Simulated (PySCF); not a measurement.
## [Tl(CO3)]+ at several levels of theory

Computed with PySCF 2.14.0 (density fitting, no spin-orbit coupling) at the geometry relaxed with PBE0:

```xyz
5
[Tl(CO3)]+ (singlet)
Tl   -0.8298    0.0000   -1.0510
O     1.2071    0.0000    3.4826
O    -0.0731    0.0000    1.5016
C     0.2036    0.0000    2.6557
O    -0.3161    0.0000    3.8480
```

| level | basis | state | HOMO (eV) | gap (eV) | charge on Tl1 (e) | dipole about the centre of mass (D) | largest force component (eV/Å) |
| --- | --- | --- | --- | --- | --- | --- | --- |
| PBE0 | Tl def2-SVP with ECP60, O def2-SVP, C def2-SVP | singlet | -14.07 | 6.45 | 0.91 | 0.97 | 0.01 |
| PBE0 | Tl def2-TZVP with ECP60, O def2-TZVP, C def2-TZVP | singlet | -14.08 | 6.45 | 0.93 | 0.81 | 0.39 |

Charges are Mulliken's, which hang on the basis. The relaxation used the grid (50, 194), these runs (75, 302) or, all-electron (x2c bases, spin-free X2C Hamiltonian), (99, 590).

A further run in the first row's basis gives HOMO (eV) -13.72, gap (eV) 5.78, charge on Tl1 (e) 0.90, dipole about the centre of mass (D) 0.91, largest force component (eV/Å) 0.83. Which level was it?
A. TPSSh
B. B3LYP

B. The others give HOMO -13.00 eV (TPSSh).

On relaxing from the template, bonds within or between ligands changed, so the formula names the start rather than the bonding at the end.

Cost: of two of the runs behind this (PySCF; inputs of 5 atoms), the shorter needed 3.3 s of wall time and the longer 4.9 s, on 2 threads of Arm Neoverse N1. The hosts were shared, so the times are rough.
